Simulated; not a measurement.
`[CH3][In]([NH2])[TeH]` + CH₃OH → `C[O][In]([CH3])[NH2]` + H₂Te at 400 K and 1 bar (ligand exchange at the In–Te bond).

Computed with an electronic-structure code on PBE0-D4/def2-TZVP structures; ΔE is electronic, products minus reactants. CCSD(T)/CBS adds triple-zeta CCSD(T) − MP2 to the extrapolated MP2 energy (def2 sets, frozen cores). This one scheme is used for every species. def2 core potentials past Kr. For In, Te outer-core shells are correlated without core-valence functions, which leaves a few kJ/mol of doubt a bond. One conformer a species, not always the lowest.

```
                species  CCSD(T)/CBS energy (Eh)  H − E (kJ/mol)  S (J/(mol·K))
`[CH3][In]([NH2])[TeH]`               -553.95599           215.6          446.7
                  CH₃OH               -115.61712           151.2          252.6
 `C[O][In]([CH3])[NH2]`               -400.62362           308.9          464.8
                   H₂Te               -268.91024            45.0          239.1
```

H − E and S are ideal-gas, rigid-rotor, harmonic terms from PBE0-D4/def2-TZVP, for one conformer and one mirror image of each species. 1 Eh = 2625.50 kJ/mol, R = 8.31446 J/(mol·K).

Q: By hand: ΔE, ΔH, ΔS and ΔG.

A: ΔE = (-400.62362) + (-268.91024) − (-553.95599) − (-115.61712) = 0.03925 Eh = 103.1 kJ/mol. Δ(H − E) = 308.9 + 45.0 − 215.6 − 151.2 = -12.9, so ΔH = 90.2 kJ/mol. ΔS = 464.8 + 239.1 − 446.7 − 252.6 = 4.6 J/(mol·K). ΔG = 90.2 − 400 × (4.6)/1000 = 88.4 kJ/mol.

Q: By hand: the equilibrium constant, and the temperature at which ΔG would vanish if ΔH and ΔS stayed fixed.

A: log₁₀ K = −ΔG/(RT ln 10) = -11.5. ΔG = 0 at ΔH/ΔS = 19609 K, far beyond where these terms or the molecules hold.

The number of gas molecules stays the same, so ΔS is small and ΔH decides. A doubt of 5 kJ/mol in ΔE shifts log₁₀ K by 0.7 here. Other conformers and mirror images would add mixing entropy, several J/(mol·K) or more a flexible species. Modes under 60 cm⁻¹, often nearly free rotors, make the harmonic entropy too high. These are equilibria of isolated gas molecules and say nothing of rates. Largest T1 diagnostic: 0.015 (customary marks: 0.02 for closed shells, 0.045 for open ones).

Wall-clock times of runs on species here (3 to 13 atoms): PBE0-D4/def2-TZVP relaxation (4 runs), 1.4 to 85 s each on 2 threads, plus one NVIDIA H100 GPU for 2 of the runs; PBE0-D4/def2-TZVP vibrational analysis (4 runs), 1.5 s to 2.6 min each on 2 threads, plus one NVIDIA H100 GPU for 2 of the runs. The processor was AMD EPYC 7R13 (where recorded). Some hosts and some GPUs were shared with other jobs. The program was a development build.
